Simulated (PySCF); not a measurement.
BrHg (SMILES [Br][Hg]), doublet, geometry from GFN2-xTB (such geometries of metal compounds can be far from the true shape) (the spin is typed, not shown lowest) (core potentials on Hg); HF/def2-SVP (PySCF).

Starting point, a job that works:

Here is a job for PySCF.
```python
from pyscf import gto, scf

mol = gto.Mole()
mol.atom = '''
    Hg   -0.000000   -0.000000   -0.923870
    Br    0.000000    0.000000    2.111702
'''
mol.basis = 'def2-svp'
mol.ecp = {'Hg': 'def2-svp'}
mol.charge = 0
mol.spin = 1
mol.verbose = 5
mol.build()

mf = scf.UHF(mol)
mf.kernel()
```

It converges to -2724.61393 Eh. The bond is too long at this geometry, and the UHF solution shows almost no charge transfer (Mulliken charge on Hg -0.05), so it is very likely an excited state, not the polar ²Σ⁺ ground state of HgBr.

Edit:
```diff
 mol.charge = 0
-mol.spin = 1
+mol.spin = 2
 mol.build()
```

What happens when this is run?

spin was given the multiplicity 2S+1, but PySCF reads 2S. The program stops before any SCF cycle: `RuntimeError: Electron number 55 and spin 2 are not consistent`.

Edit:
```diff
 mol.charge = 0
-mol.spin = 1
 mol.build()
```

What happens when this is run?

spin was left out for an open shell. The program stops before any SCF cycle: `RuntimeError: Electron number 55 and spin 0 are not consistent`.

Edit:
```diff
 '''
-mol.basis = 'def2-svp'
-mol.ecp = {'Hg': 'def2-svp'}
+mol.basis = '6-311g**'
 mol.charge = 0
```

What does the program do after this edit?

6-311G** has no functions for one of the elements. The program stops before any SCF cycle: `pyscf.lib.exceptions.BasisNotFoundError: Basis set not found for Hg in 6-311g**`.

Edit:
```diff
 mol.atom = '''
-    Hg   -0.000000   -0.000000   -0.923870
-    Br    0.000000    0.000000    2.111702
+Hg   -0.00000000   -0.00000000   -1.74586078
+Br    0.00000000    0.00000000    3.99053893
 '''
```

What happens when this is run?

Coordinates in bohr were typed where the program reads ångström. The run ends without an error, but with the wrong result: -2724.63268 Eh against -2724.61393 Eh for the input in ångström (-11.77 kcal/mol). The pulled-apart atoms come out lower because the starting job's solution is itself unbound; real HgBr is bound. Signs: nuclear repulsion 64.57 Eh in place of 122.03 Eh.
